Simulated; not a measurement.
```yaml
crystal:
  periodic: [false, false, false]
  atoms:
    - {symbol: O, position_ang: [-0.807160, 0.413754, -1.731205]}
    - {symbol: C, position_ang: [-0.266425, 0.153189, -0.550879]}
    - {symbol: C, position_ang: [0.377573, -1.009549, -0.198156]}
    - {symbol: Ga, position_ang: [0.621790, -0.209534, 1.468465]}
    - {symbol: F, position_ang: [1.049388, 0.148878, 3.098964]}
    - {symbol: O, position_ang: [-0.353112, 1.095700, 0.372633]}
    - {symbol: H, position_ang: [-1.183666, 1.301904, -1.679887]}
    - {symbol: H, position_ang: [0.561601, -1.894363, -0.779945]}
basis:
  gaussian: {orbitals: cc-pVTZ-PP, final_grid: {core_spheres: 8, valence_spheres: 7, degree: 23}}
hamiltonian: {xc: {name: r2SCAN0}}
accuracy: high
scf: {lower_state_search: light}
output: {forces: true}
```

```sh
$ dft run in.yaml --threads 4 --pin off --events-out ev --progress --plain --max-ram 10444MiB
```

Shortened log:

```
Functional definition: r2SCAN0
Error: <dir> the basis set cc-pVTZ-PP has no functions for O
```

(1) What is wrong with this run?

## Answers

(1) The basis set is misnamed or doesn't suit the job. The input was rejected before any iteration.
